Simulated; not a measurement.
The numbers below are computed, except where a source is named.
Excited configurations of Bh I: one electron is placed in a higher orbital outside [Rn] 5f14 6d4 7s2. The ground configuration is [Rn] 5f14 6d5 7s2. Level of theory: Dirac Kohn-Sham, PBE, spin-unpolarised, spherical densities, finite nucleus; open shells are shared between the two j in proportion to 2j + 1; Fermi nuclear charge, rms radius 5.97 fm (estimated from 0.836 A^(1/3) + 0.57 fm) (a radial shooting solver on a logarithmic mesh with Libxc functionals). Excitation = E - E(ground); binding = E(ion) - E, where the ion is the core of charge +1; n* = 1/sqrt(2 binding) in atomic units, and the quantum defect is n - n*.

outer orbital	excitation (eV)	binding (eV)	n*	quantum defect
6f	7.726	0.917	3.851	2.149
7p	3.803	4.841	1.677	5.323
7d	7.069	1.574	2.940	4.060
7f	8.005	0.639	4.616	2.384

The Delta-SCF ionisation energy is 8.643 eV (NIST Atomic Spectra Database: 7.7 eV, semi-empirical). Self-interaction in the functional shifts the binding energies and quantum defects, so they are the method's values and not measured ones. Spin polarisation and multiplet splitting are left out, so open shells lie too high by an amount that depends on their filling. Sharing an open shell by 2j + 1 raises it above the true ground level by a part of the spin-orbit splitting, which enters the differences from NIST.

Beside tabulated values, note that spin-unpolarised runs miss the spin-polarisation part of the exchange energy of open shells.

Time and hardware: 6 timed runs behind this took 0.2 to 0.29 s of wall time each (median 0.23 s), on one thread (processor not recorded).
